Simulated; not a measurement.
Numerical settings for neutral actinium, [Rn] 6d1 7s2. Method: non-relativistic Kohn-Sham, PBE, spin-unpolarised, spherical densities, point nucleus; relativity is left out, which matters for an element this heavy; computed with a radial shooting solver on a logarithmic mesh with Libxc functionals. The defaults (mesh step 0.008 in ln r, mesh end at 40 bohr or more with all orbitals vanishing there, Anderson mixing 0.5 over 9 steps, residual threshold near 1e-9 with the energy settled to 1e-9 hartree or 1e-11 of itself, here a cap of 88 iterations) give E = -23726.111 hartree and 7s at -3.322 eV in 13 iterations. Run on one thread of a shared host, so times are rough (Intel(R) Xeon(R) Platinum 8488C): 0.2 s of CPU time, 0.2 s wall, 13 iterations on 2728 mesh points. Changes against that run (0 stands for a change within the tolerance of the run):

mesh step in ln r 0.03: iterations 13; converged yes; E (mhartree) +0.0324; e(7s) (meV) 0; CPU (s) 0.07
mesh step in ln r 0.2: iterations 4; converged no; E (mhartree) diverged; CPU (s) 0.01
mesh step in ln r 0.003: iterations 13; converged yes; E (mhartree) 0; e(7s) (meV) 0; CPU (s) 0.53
mesh end (bohr) 5: iterations 13; converged level above zero; E (mhartree) +615; e(7s) (meV) +1.02e+04; CPU (s) 0.15
mesh end (bohr) 3: iterations 13; converged level above zero; E (mhartree) +7.5e+03; e(7s) (meV) +7.83e+04; CPU (s) 0.15
residual threshold 0.01: iterations 7; converged yes; E (mhartree) 0; e(7s) (meV) +2.23; CPU (s) 0.12
residual threshold 1e-16: iterations 88; converged no; E (mhartree) 0; e(7s) (meV) 0; CPU (s) 0.64
mixing 2.5: iterations 15; converged yes; E (mhartree) 0; e(7s) (meV) 0; CPU (s) 0.27
linear mixing, mixing 0.2: iterations 88; converged yes; E (mhartree) 0; e(7s) (meV) 0; CPU (s) 0.97
linear mixing, mixing 0.8: iterations 37; converged yes; E (mhartree) 0; e(7s) (meV) 0; CPU (s) 0.48
mixing history 2: iterations 20; converged yes; E (mhartree) 0; e(7s) (meV) 0; CPU (s) 0.28
iteration cap 8: iterations 8; converged no; E (mhartree) 0; e(7s) (meV) +0.0605; CPU (s) 0.12

Settled on a wrong energy, with an occupied level pushed above zero by the early mesh end: mesh end (bohr) 5 (+0.615 hartree); mesh end (bohr) 3 (+7.5 hartree). Apart from these: no run marked as converged misses the energy by more than 1 mhartree. A mesh that ends early acts as a hard wall.
